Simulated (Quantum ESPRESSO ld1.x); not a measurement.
The numbers below are computed, except where a source is named.
All-electron atom: Cf49+ in [Kr] 4d10 4f3 (the NIST ground configuration). Code: ld1.x of Quantum ESPRESSO 7.5. Model: scalar-relativistic Kohn-Sham, revPBE, spin-unpolarised, spherical densities, point nucleus.

Normalised radial functions P(r) = r R(r), r in bohr:

r,4p,4d,4f
0.0008545,0.0121,0.0001,0.0000
0.0009712,0.0148,0.0001,0.0000
0.001104,0.0181,0.0001,0.0000
0.001255,0.0221,0.0002,0.0000
0.001426,0.0270,0.0002,0.0000
0.001621,0.0330,0.0003,0.0000
0.001842,0.0402,0.0005,0.0000
0.002093,0.0491,0.0006,0.0000
0.002379,0.0598,0.0009,0.0000
0.002704,0.0728,0.0012,0.0000
0.003073,0.0885,0.0017,0.0000
0.003493,0.1074,0.0024,0.0000
0.003938,0.1285,0.0033,0.0000
0.004476,0.1553,0.0046,0.0000
0.005088,0.1870,0.0064,0.0001
0.005782,0.2245,0.0089,0.0001
0.006572,0.2683,0.0123,0.0001
0.007469,0.3190,0.0171,0.0002
0.008489,0.3771,0.0236,0.0004
0.009648,0.4425,0.0325,0.0006
0.01097,0.5150,0.0446,0.0010
0.01246,0.5933,0.0610,0.0015
0.01417,0.6754,0.0828,0.0024
0.0161,0.7580,0.1119,0.0037
0.0183,0.8360,0.1499,0.0058
0.0208,0.9028,0.1991,0.0090
0.02364,0.9498,0.2618,0.0138
0.02686,0.9663,0.3403,0.0211
0.03053,0.9409,0.4363,0.0321
0.0347,0.8615,0.5507,0.0482
0.03944,0.7180,0.6825,0.0717
0.04483,0.5043,0.8280,0.1053
0.05095,0.2217,0.9797,0.1525
0.0579,-0.1178,1.1253,0.2176
0.06581,-0.4886,1.2471,0.3053
0.0748,-0.8505,1.3222,0.4203
0.08501,-1.1503,1.3242,0.5665
0.09662,-1.3279,1.2264,0.7459
0.1098,-1.3270,1.0072,0.9568
0.1248,-1.1099,0.6576,1.1926
0.1419,-0.6724,0.1877,1.4396
0.1612,-0.0553,-0.3676,1.6773
0.1832,0.6548,-0.9490,1.8795
0.2083,1.3390,-1.4798,2.0172
0.2348,1.8455,-1.8602,2.0638
0.2669,2.1482,-2.0797,2.0079
0.3033,2.1656,-2.0778,1.8404
0.3447,1.9267,-1.8707,1.5780
0.3918,1.5198,-1.5182,1.2549
0.4453,1.0600,-1.1050,0.9166
0.5061,0.6490,-0.7156,0.6079
0.5752,0.3451,-0.4078,0.3616
0.6538,0.1570,-0.2014,0.1897
0.7431,0.0599,-0.0846,0.0861
0.8445,0.0187,-0.0296,0.0331
0.9599,0.0047,-0.0084,0.0106
1.091,0.0009,-0.0019,0.0027
1.24,0.0001,-0.0003,0.0005
1.409,0.0000,0.0000,0.0001
1.602,0.0000,0.0000,0.0000

4p: eigenvalue -3354.4 eV, 2 radial nodes at r = 0.0555, 0.163 bohr, <r> = 0.294 bohr, 90 % of the charge inside 0.421 bohr. 4d: eigenvalue -2944.0 eV, 1 radial node at r = 0.148 bohr, <r> = 0.296 bohr, 90 % of the charge inside 0.431 bohr. 4f: eigenvalue -2567.5 eV, 0 radial nodes, <r> = 0.273 bohr, 90 % of the charge inside 0.407 bohr.

Cost: the run behind this took 0.86 s of wall time on one thread of Intel Xeon at 2.6 GHz. The host was shared with other jobs.
